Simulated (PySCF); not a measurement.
**Nuclear quadrupole coupling in `CCCOC(=O)C(=O)O[SiH3]`**

C5H10O4Si.
Structure used (GFN2-xTB), in Å, numbered top down from 1:
```
atom  x, y, z in Å
C1    -3.726    0.351    0.037
C2    -2.226    0.610   -0.020
C3    -1.550   -0.319   -1.024
O4    -0.147   -0.048   -1.125
C5     0.651   -0.656   -0.267
O6     0.315   -1.421    0.597
C7     2.120   -0.275   -0.533
O8     2.567   -0.092   -1.632
O9     2.815   -0.205    0.572
Si10   4.459    0.106    0.601
H11   -3.924   -0.672    0.347
H12   -4.180    0.511   -0.939
H13   -4.196    1.023    0.749
H14   -2.034    1.644   -0.312
H15   -1.783    0.446    0.964
H16   -1.689   -1.363   -0.726
H17   -1.943   -0.159   -2.030
H18    4.674    1.448    0.071
H19    4.649   -0.008    2.038
H20    5.140   -0.911   -0.190
```

Field gradients from the PBE0/pcSseg-1 density (PySCF, non-relativistic), principal values in atomic units, ordered |Vxx| ≤ |Vyy| ≤ |Vzz|:

```json
{"atom": "O4", "Vxx": "-0.6227", "Vyy": "-1.0444", "Vzz": "1.6671"}
{"atom": "O6", "Vxx": "0.6347", "Vyy": "1.0036", "Vzz": "-1.6383"}
{"atom": "O8", "Vxx": "0.5812", "Vyy": "1.0643", "Vzz": "-1.6455"}
{"atom": "O9", "Vxx": "-0.5367", "Vyy": "-0.8327", "Vzz": "1.3694"}
```

**Question.** Find the asymmetry η = (Vxx − Vyy)/Vzz and the couplings χ = eQV/h (234.96 MHz × Q in barn × V in au), with Q(17O) = −0.0256 b.

**Answer.** 
```
atom                               environment  nucleus     η  χzz (MHz)  χxx (MHz)  χyy (MHz)
  O4                ester single-bonded oxygen      17O  0.25     -10.03       3.75       6.28
  O6                     ester carbonyl oxygen      17O  0.23       9.85      -3.82      -6.04
  O8                           carbonyl oxygen      17O  0.29       9.90      -3.50      -6.40
  O9  oxygen singly bound to a carbonyl carbon      17O  0.22      -8.24       3.23       5.01
```

The tensor is traceless: Vxx + Vyy + Vzz = 0.

**Question.** What is Vzz at O8 in SI units (1 au = 9.71736 × 10²¹ V/m²)?

**Answer.** -1.6455 au = -15.990 × 10²¹ V/m².

**Question.** And the gradient at the other heavy atoms, for which no coupling is worked out here?

**Answer.** 
```csv
atom,environment,Vzz (au),η
C1,methyl carbon,0.067,0.09
C2,chain CH2 carbon,-0.078,0.92
C3,sp3 carbon bound to oxygen,0.509,0.15
C5,ester carbonyl carbon,0.360,0.83
C7,carbonyl carbon,0.375,0.84
Si10,oxygen-bound silicon,0.819,0.03
```

**Question.** What couplings would deuterons (Q(2H) = 0.00286 b) have in place of the hydrogens, at this geometry?

**Answer.** 
| atom | bonded to | bond length (Å) | Vzz (au) | η | χzz (kHz) |
| --- | --- | --- | --- | --- | --- |
| H11 | C1 | 1.087 | 0.3141 | 0.02 | 211 |
| H12 | C1 | 1.088 | 0.3141 | 0.02 | 211 |
| H13 | C1 | 1.087 | 0.3169 | 0.02 | 213 |
| H14 | C2 | 1.092 | 0.3027 | 0.02 | 203 |
| H15 | C2 | 1.092 | 0.2998 | 0.03 | 201 |
| H16 | C3 | 1.095 | 0.2843 | 0.10 | 191 |
| H17 | C3 | 1.092 | 0.2947 | 0.08 | 198 |
| H18 | Si10 | 1.459 | 0.1618 | 0.05 | 109 |
| H19 | Si10 | 1.454 | 0.1652 | 0.02 | 111 |
| H20 | Si10 | 1.457 | 0.1626 | 0.05 | 109 |

The structure is a single GFN2-xTB conformer in the gas phase; no vibrational or solvent corrections. GFN2-xTB bond lengths can be off by several hundredths of an ångström, more for odd bonds, and the gradients follow them. With so small a basis the couplings can be 20 % off.

Time and hardware: the PBE0/pcSseg-1 NMR shielding run behind this (20 atoms in its input) took 90 s on one thread (processor not recorded).
